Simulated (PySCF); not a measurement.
Species: Cu(SMe2)(NH2), C2H8CuNS (singlet state).
Cartesian coordinates in Å at the PBE0-D3(BJ)/def2-SVP level; atoms count from 1:
```xyz
13
C2H8CuNS angstrom
Cu    -0.8084    0.1524   -1.3142
S     -0.6858    0.0330    0.8766
C      0.4742    1.3328    1.3624
C      0.3146   -1.4382    1.1984
H      1.4112    1.2553    0.7943
H      0.6724    1.2744    2.4423
H     -0.0089    2.2913    1.1318
H      1.2582   -1.4010    0.6376
H      0.5084   -1.5308    2.2768
H     -0.2740   -2.3004    0.8585
N     -0.9057    0.3857   -3.1184
H     -0.1588   -0.1037   -3.6154
H     -1.7668   -0.0027   -3.5084
```

Computed, not measured: PySCF 2.14.0, PBE0-D3(BJ)/def2-SVP geometry optimisation, gas phase.

Q: Which atoms are bound to Cu1, and at what distances?

A: 2 atoms: N11 1.822 Å, S2 2.197 Å. The nearest atom not counted as bound is H13, at 2.40 Å (others tie with it).

Q: What is the shape at Cu1?

A: Almost linear: angle 175.8°.

Q: What are the other bond lengths?

A: S2–C3, S2–C4 1.808 Å; C3–H5 and 5 like bonds 1.099 Å; N11–H12, N11–H13 1.022 Å.

Q: Give some angles away from the centre.

A: Cu1–S2–C3 105.3°, C3–S2–C4 100.5°.

Q: What are the rotational constants (commonest isotopes, rigid rotor)?

A: A = 5906, B = 1409, C = 1253 MHz: a near-prolate asymmetric top.

Charge 0, singlet. PBE0-D3(BJ)/def2-SVP frequencies: not computed here.

The PBE0-D3(BJ)/def2-SVP geometry optimisation behind this (13 atoms in its input) needed 2 min of wall time on one thread of Arm Neoverse V2, with a peak memory of 0.5 GiB. The host was shared, so the time is rough.
